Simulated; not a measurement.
CH$_{6}$FNSi$_{2}$. The species carries charge 0 and has multiplicity 1. The bonds changed during the relaxation, so this is another structure than the one it started from. The structure was optimised at the PBE0-D4/def2-TZVP level.

```xyz
11

C     1.134   -0.841   -1.068
Si    0.638   -0.017    0.527
N    -1.060    0.384    0.559
Si   -1.725    1.961    0.650
F    -3.303    1.579    0.636
H     0.931   -0.191   -1.922
H     2.201   -1.076   -1.062
H     0.587   -1.776   -1.214
H     0.966   -0.911    1.670
H    -1.718   -0.389    0.524
H     1.349    1.277    0.701
```

(1) What is the dipole moment at r2SCAN/def2-TZVPP? (Best estimate.)

(2) And with PBE, B3LYP, ωB97M-V? (An estimate is asked.)

(3) Give the Mulliken charges with r2SCAN, B3LYP, ωB97M-V in def2-TZVPP. (Estimate.)

Answers

(1) The program gave: 2.40 D, with components (1.20, -1.92, -0.78) D in this frame, pointing from negative to positive charge.

(2) The calculation gave: PBE 2.33 D, B3LYP 2.26 D, ωB97M-V 2.18 D.

(3) The calculation gave: 
| atom | r2SCAN | B3LYP | ωB97M-V |
| --- | --- | --- | --- |
| C1 | -0.29 | -0.37 | -0.43 |
| Si2 | 0.41 | 0.39 | 0.32 |
| N3 | -0.36 | -0.29 | -0.29 |
| Si4 | 0.37 | 0.33 | 0.33 |
| F5 | -0.32 | -0.32 | -0.31 |
| H6 | 0.08 | 0.10 | 0.12 |
| H7 | 0.07 | 0.10 | 0.12 |
| H8 | 0.07 | 0.10 | 0.11 |
| H9 | -0.09 | -0.08 | -0.04 |
| H10 | 0.13 | 0.11 | 0.10 |
| H11 | -0.07 | -0.07 | -0.02 |

B3LYP here is the variant with VWN-RPA as its local correlation; programs differ in this.

Wall times of runs on this molecule (11 atoms): PBE0-D4/def2-TZVPP single point, 2.6 s; wB97M-V/def2-TZVPP single point, 11 s; PBE0-D4/def2-TZVP relaxation, 20 s. They ran on 4 threads of Arm Neoverse V2. The hosts were shared, so the times are rough. The program was a development build.
